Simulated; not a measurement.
One change: `O[SiH]([GaH2])CF` becomes `N[SiH](O)[GaH2]`.

PBE0-D4/def2-TZVP geometries, multiplicity 1. Each molecule was computed in one conformer, which needn't be the lowest.

Scalar relativity is left out up to krypton.

```json
{"property": "size of the dipole moment (PBE/def2-TZVPP) / D", "`O[SiH]([GaH2])CF`": "2.91"}
{"property": "zero-point energy (PBE0-D4/def2-TZVP) / kJ/mol", "`O[SiH]([GaH2])CF`": "174.4"}
{"property": "HOMO energy (PBE0/def2-TZVPP) / eV", "`O[SiH]([GaH2])CF`": "-7.13"}
{"property": "ideal-gas entropy at 298 K and 1 bar (rigid rotor, harmonic PBE0-D4/def2-TZVP) / J/(mol·K)", "`O[SiH]([GaH2])CF`": "385"}
{"property": "LUMO energy (PBE/def2-TZVPP) / eV", "`O[SiH]([GaH2])CF`": "-2.19"}
{"property": "HOMO–LUMO gap (B3LYP/def2-TZVPP) / eV", "`O[SiH]([GaH2])CF`": "5.36"}
```

Problem. What does the change do to each property? (An estimate is asked.)

Solution. The program gave:
```tsv
property	`N[SiH](O)[GaH2]`	shift
size of the dipole moment (PBE/def2-TZVPP) / D	2.52	-0.39
zero-point energy (PBE0-D4/def2-TZVP) / kJ/mol	164.4	-10.0
HOMO energy (PBE0/def2-TZVPP) / eV	-7.11	0.02
ideal-gas entropy at 298 K and 1 bar (rigid rotor, harmonic PBE0-D4/def2-TZVP) / J/(mol·K)	365	-20
LUMO energy (PBE/def2-TZVPP) / eV	-2.57	-0.38
HOMO–LUMO gap (B3LYP/def2-TZVPP) / eV	4.90	-0.46
```

The zero-point energy changes by -10.0 kJ/mol with -3 modes. Dipoles are sizes alone; their direction can turn. Modes under 60 cm⁻¹, often nearly free rotors, make the harmonic entropy too high.

Positive LUMOs are unbound, so they and the gaps depend on the basis.

B3LYP here is the variant with VWN-RPA as its local correlation; programs differ in this.

Wall times of runs on species here (10 to 11 atoms): PBE0-D4/def2-TZVPP single point (2 runs), 2.2 to 4.3 s each; PBE0-D4/def2-TZVP relaxation (2 runs), 54 to 83 s each; PBE0-D4/def2-TZVP vibrational analysis (2 runs), 96 s to 3.4 min each. They ran on 4 threads of Arm Neoverse V2. The hosts were shared, and the program was a development build.
